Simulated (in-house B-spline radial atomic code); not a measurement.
Orbital energies and mean radii along the 35-electron series, configuration [Ar] 3d10 4s2 4p5. The effective charge is n√(-2ε), a non-relativistic measure. Computed with a B-spline radial code for spherical atoms: Dirac-Hartree-Fock, average of the configuration, finite nuclei.

| ion | Z | energy of 3s1/2 (Eh) | mean radius of 3s1/2 (bohr) | energy of 4p1/2 (Eh) | mean radius of 4p1/2 (bohr) | effective charge of 3s1/2 |
| --- | --- | --- | --- | --- | --- | --- |
| Pu59+ | 94 | -341.45 | 0.14017 | -156.85 | 0.27586 | 78.397 |
| Am60+ | 95 | ? | ? | ? | ? | ? |
| Cm61+ | 96 | -363.44 | 0.13574 | -167.44 | 0.26678 | 80.882 |
| Bk62+ | 97 | -374.8 | 0.13358 | -172.9 | 0.26239 | 82.136 |
| Cf63+ | 98 | ? | ? | ? | ? | ? |
| Es64+ | 99 | -398.28 | 0.12939 | -184.18 | 0.25391 | 84.67 |
| Fm65+ | 100 | -410.41 | 0.12735 | -190 | 0.2498 | 85.95 |
| Md66+ | 101 | -422.82 | 0.12534 | -195.94 | 0.24577 | 87.24 |
| No67+ | 102 | -435.52 | 0.12337 | -202.01 | 0.24183 | 88.54 |
| Lr68+ | 103 | ? | ? | ? | ? | ? |
| Rf69+ | 104 | -461.77 | 0.11952 | -214.54 | 0.23417 | 91.169 |

Problem. Fill in the row of Am60+.

Solution. energy of 3s1/2 (Eh): -352.32; mean radius of 3s1/2 (bohr): 0.13793; energy of 4p1/2 (Eh): -162.09; mean radius of 4p1/2 (bohr): 0.27127; effective charge of 3s1/2: 79.635.

Problem. Fill in the row of Cf63+.

Solution. energy of 3s1/2 (Eh): -386.41; mean radius of 3s1/2 (bohr): 0.13146; energy of 4p1/2 (Eh): -178.48; mean radius of 4p1/2 (bohr): 0.25811; effective charge of 3s1/2: 83.399.

Problem. Fill in the row of Lr68+.

Solution. energy of 3s1/2 (Eh): -448.49; mean radius of 3s1/2 (bohr): 0.12143; energy of 4p1/2 (Eh): -208.21; mean radius of 4p1/2 (bohr): 0.23796; effective charge of 3s1/2: 89.849.

Problem. How does the screening of 3s1/2 change?

Solution. Z less the effective charge goes from 15.60 at Z = 94 to 12.83 at Z = 104; as the effective charge is taken from the energy by the non-relativistic formula, relativistic binding enters this too.

Cost: 11 timed runs behind this took 0.42 to 1 s of wall time each (median 0.67 s), on one thread (processor not recorded).
